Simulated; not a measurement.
Calculated with an electronic-structure code (gas phase, PBE0-D4/def2-TZVP geometries, no zero-point term in ΔE). CCSD(T)/CBS adds triple-zeta CCSD(T) − MP2 to the extrapolated MP2 energy (def2 sets, frozen cores). Functionals use def2-TZVPP. B3LYP here is the variant with VWN-RPA as its local correlation; programs differ in this. For As outer-core shells are correlated without core-valence functions, which leaves a few kJ/mol of doubt a bond. Scalar relativity is left out up to krypton. One conformer a species, not always the lowest. Close contacts that the SMILES don't draw, and that count in the energies: H···B 1.36 Å in `B[As](C)[SiH3]`.

Reaction (cleavage of the B–As bond): `B[As](C)[SiH3]` + `NCS` → `BNCS` + `C[AsH][SiH3]`

```
             level  ΔE (kcal/mol)  difference from CCSD(T)/CBS
            PBE-D4          -22.7                          4.5
         r2SCAN-D4          -25.0                          2.2
           PBE0-D4          -24.3                          2.9
           ωB97X-V          -29.1                         -1.9
           ωB97M-V          -28.5                         -1.3
               PBE          -23.4                          3.8
            r2SCAN          -25.2                          2.0
             B3LYP          -32.9                         -5.7
     HF/def2-TZVPP          -44.1                        -16.9
    MP2/def2-TZVPP          -26.0                          1.2
SCS-MP2/def2-TZVPP          -30.0                         -2.8
   CCSD/def2-TZVPP          -30.9                         -3.7
CCSD(T)/def2-TZVPP          -28.6                         -1.4
SCS-MP2/def2-QZVPP          -29.5                         -2.3
      HF/CBS(def2)          -44.2                        -17.0
     MP2/CBS(def2)          -24.5                          2.7
       CCSD(T)/CBS          -27.2                            0
```

Largest T1 diagnostic among the species: 0.013.

The D4 term adds +1.3 kcal/mol with B3LYP and +0.6 kcal/mol with PBE0; it sums over pairs of atoms, weighted by their polarisabilities, and B3LYP, whose exchange is more repulsive, gets the larger term. In def2-TZVPP, CCSD(T) changes the Hartree–Fock value by +15.5 kcal/mol (the triples alone add +2.2 kcal/mol) and MP2 changes it by +18.1 kcal/mol.

CCSD(T)/CBS has its own doubt, a few kJ/mol and more with outer-core shells, so smaller differences from it don't rank the levels.

Wall times of runs on species here (8 to 12 atoms): PBE-D4/def2-TZVPP single point (4 runs), 1.6 to 4 s each; r2SCAN-D4/def2-TZVPP single point (4 runs), 3 to 5.5 s each; wB97X-V/def2-TZVPP single point (4 runs), 5 to 10 s each; wB97M-V/def2-TZVPP single point (4 runs), 7 to 15 s each; PBE0-D4/def2-TZVP relaxation (4 runs), 11 to 46 s each; PBE0-D4/def2-TZVP vibrational analysis (3 runs), 53 s to 2.9 min each. They ran on 2 to 4 threads of various Arm Neoverse and Intel Xeon processors. The hosts were shared, so the times are rough. The program was a development build.
